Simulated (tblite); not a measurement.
C7H13OP.
Cartesian coordinates in Å at the GFN2-xTB level; atoms count from 1:
```xyz
22
C7H13OP angstrom
O      0.0914    2.4130   -1.2759
P      0.1765    1.2568   -0.3759
C      1.8665    0.7285    0.1357
C      1.7889   -0.7924    0.1859
C      0.9293   -1.2415   -0.9993
C     -0.3534   -0.4107   -0.9913
C     -1.4128   -0.8897    0.0052
C     -2.0804    0.3495    0.6020
C     -0.9620    1.2752    1.0764
H      2.5472    1.0721   -0.6468
H      2.1763    1.1724    1.0813
H      1.3178   -1.1056    1.1196
H      2.7812   -1.2442    0.1438
H      0.7116   -2.3101   -0.9477
H      1.4769   -1.0486   -1.9249
H     -0.7787   -0.3251   -1.9945
H     -2.1484   -1.5363   -0.4756
H     -0.9382   -1.4592    0.8067
H     -2.6526    0.8582   -0.1782
H     -2.7606    0.0846    1.4133
H     -1.3068    2.2905    1.2677
H     -0.4801    0.8820    1.9716
```

All values are computed: GFN2-xTB (tblite) harmonic vibrations without scaling, gas phase. Against measured fundamentals such values can be off by several per cent, at times by over 20. One conformer, not necessarily the lowest.

Harmonic wavenumbers (cm⁻¹): 88.3, 162.1, 219.5, 249.7, 287.1, 302.7, 357.2, 427.9, 447.8, 488.9, 549.4, 656.2, 722.4, 748.9, 790.9, 822.5, 857.5, 897.3, 920.6, 943.1, 954.4, 979.7, 1004.5, 1029.1, 1060.9, 1080.7, 1092.0, 1112.0, 1132.4, 1164.7, 1172.8, 1211.6, 1224.3, 1233.6, 1246.5, 1275.9, 1286.3, 1316.4, 1319.3, 1327.0, 1328.8, 1431.1, 1434.4, 1476.5, 1479.1, 1486.5, 1499.2, 2946.5, 2959.5, 2962.9, 2965.6, 2973.8, 2976.4, 2980.0, 2980.7, 2983.4, 2987.7, 2991.6, 2992.2, 2998.2.

A = 1839, B = 1586, C = 1153 MHz; mass 144.070 u (most abundant isotopes); point group C1, symmetry number 1.

Question: Zero-point energy?

Answer: Half the sum of the wavenumbers: 41499 cm⁻¹ = 118.65 kcal/mol.

Question: Give the ideal-gas entropy at 350 K and 1 bar in the rigid-rotor, harmonic-oscillator model (classical rotation).

Answer: Translation 41.63, rotation 29.43, vibration 25.03: S = 96.1 cal/(mol K).

Question: And Cp and H(350 K) − H(0)?

Answer: Cp = 43.45 cal/(mol K), of which vibrations give 35.50 (their classical limit is 60 R = 119.2); H(350 K) − H(0) = 8.06 kcal/mol without the zero-point energy, 5.27 from vibrations.

Question: Blend soft modes into free rotors: weight 1/[1 + (100 cm⁻¹/ν̃)⁴] for the oscillator and the rest for a rotor with moment μB/(μ + B), μ = h/(8π²ν), B = 10⁻⁴⁴ kg m². What vibrational entropy results?

Answer: 24.46 cal/(mol K) in place of 25.03, which changes −T·S at 350 K by +0.20 kcal/mol.

Question: Which modes carry the vibrational entropy at 350 K?

Answer: 88.3 cm⁻¹: 4.01; 162.1 cm⁻¹: 2.83; 219.5 cm⁻¹: 2.26; 249.7 cm⁻¹: 2.02; 287.1 cm⁻¹: 1.77; 302.7 cm⁻¹: 1.68 cal/(mol K); the other 54 give 10.46 together.

Hindered rotation and anharmonicity are outside this model. Other conformers, if any are populated, would add a mixing term that is left out. The structure is chiral; the term R ln 2 for an equal mix with its mirror image is left out.

Timing: the GFN2-xTB harmonic vibrations run behind this (22 atoms in its input) took 1 s (wall time) on one thread of Arm Neoverse V1, with a peak memory of 0.18 GiB. The host was shared with other jobs, which can slow a run.
